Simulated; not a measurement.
Results of a calculation; reference values are marked as such.
Question: Coherent X-ray form factor from a spherical all-electron density. Code: a radial shooting solver on a logarithmic mesh with Libxc functionals. Model: Dirac Kohn-Sham, PBE, spin-unpolarised, spherical densities, point nucleus.

sin(theta)/lambda (1/angstrom),f0 (electrons)
0.05,80.560
0.1,79.279
0.15,77.260
0.2,74.659
0.25,71.653
0.3,68.415
0.4,61.825
0.5,55.694
0.6,50.332
0.8,41.813
1,35.436
1.25,29.250
1.5,24.342
2,17.731

The species is in the configuration that NIST lists as its ground one. Which atom or ion scatters so?

Answer: The uranium ion U11+, [Hg] 6p1. Extrapolating in s^2 from the first two rows gives f0(0) = 81.0, near the electron count 81; among species with that count, the fall with angle is slower the higher Z, and the table is that of Z = 92.

Timing: the calculation behind this took 0.25 s of wall time on one thread (processor not recorded).
